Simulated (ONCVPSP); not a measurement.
Cm: ONCV pseudisation with PBE, scalar-relativistic reference atom.

```json
{"Element": "Cm (Z = 96)", "Generator": "ONCVPSP 4.0.1", "Type": "optimised norm-conserving Vanderbilt (ONCV)", "Functional": "PBE", "Relativity": "scalar-relativistic", "Frozen core": "[Xe] 4f14 5d10", "Valence charge": "18", "Reference configuration": "5f7 6s2 6p6 6d1 7s2", "Partial waves": "6s+7s: rc 2.05 bohr, ncon 4, nbas 7, qcut 6.6 1/bohr, 2 projectors; 6p: rc 2.55 bohr, ncon 4, nbas 8, qcut 5.3 1/bohr, 2 projectors, debl 2.5 Ha; 6d: rc 4.00 bohr, ncon 4, nbas 8, qcut 3.3 1/bohr, 2 projectors, debl 3.1 Ha; 5f: rc 1.60 bohr, ncon 4, nbas 9, qcut 12.4 1/bohr, 2 projectors, debl 3.2 Ha", "Local potential": "polynomial inside 1.10 bohr (lpopt 5, dvloc0 4 Ha)", "Core correction": "Teter function fitted to the true core (icmod 2), fcfact 0.65"}
```

All-electron outer shells of the reference configuration (PBE, scalar-relativistic, ld1.x):

```csv
shell,level (eV),outermost node (bohr),outermost maximum (bohr)
5d,-121.04,0.40,0.73
6s,-56.05,0.72,1.23
6p,-25.95,0.82,1.49
5f,-6.80,0.40,0.91
7s,-4.53,1.60,3.23
6d,-2.01,0.98,2.25
```

(1) Estimate the cutoffs (Ha) at which the residual kinetic energy of the hardest occupied pseudo-wave falls to 1 and 0.1 mHa per electron.

(2) What does a ghost test show?

(3) Which valence shell sets the plane-wave cutoff?

Results:

(1) 53 Ha and 60 Ha.

(2) Ghosts flagged at negative energy: s at -219.3 eV; GHOST(+) flagged for p at 15.8 eV, d at 17.3 eV. A true bound ghost makes a file unfit for plane-wave use.

(3) 5f: 53 Ha for 1 mHa per electron, against 15 Ha for 6s.

Its largest configuration-test error is -120 meV (5f8 6s2 6p6 6d0 7s1). 1 of 4 tests not solved or not reliable.

Run time: the ONCVPSP run behind this took 8.4 s on one thread (processor not recorded).
